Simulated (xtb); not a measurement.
The aim was a calculation of O4W, charge -2, singlet, geometry from GFN2-xTB (such geometries of metal compounds can be far from the true shape) with GFN2-xTB with ALPB(water) run with xtb 6.7.1.

Input for xtb:
```
$ xtb mol.xyz --gfn 2 --chrg -2 --uhf 0 --alpb tf --json

# file mol.xyz
5

W      0.00000000    -0.00000000    -0.00000000
O      1.22151270     0.75059407    -1.05310996
O      0.81207991    -0.92511978     1.28421374
O     -1.02182507    -1.09275821    -0.96243355
O     -1.01176754     1.26728392     0.73132977
```

Output, abridged:

```
   ID    Z sym.   atoms
    1   74 W      1
    2    8 O      2-5

           -------------------------------------------------
          |                Calculation Setup                |
           -------------------------------------------------

########################################################################
[ERROR] Program stopped due to fatal error
-2- Could not setup defaults
-1- solv_model_loadInternalParam: solvent: 'tf' is not parametrized
########################################################################
```

**Question.** Why isn't this the intended calculation, and what should change?

**Answer.** The solvent name is misspelt. The program stops before any SCF cycle: `-1- solv_model_loadInternalParam: solvent: 'tf' is not parametrized`. Mend: a solvent from the ALPB list, here water, as in the mended run.
```diff
-$ xtb mol.xyz --gfn 2 --chrg -2 --uhf 0 --alpb tf --json
+$ xtb mol.xyz --gfn 2 --chrg -2 --uhf 0 --alpb water --json
```
The mended run converges to -19.30981 Eh.
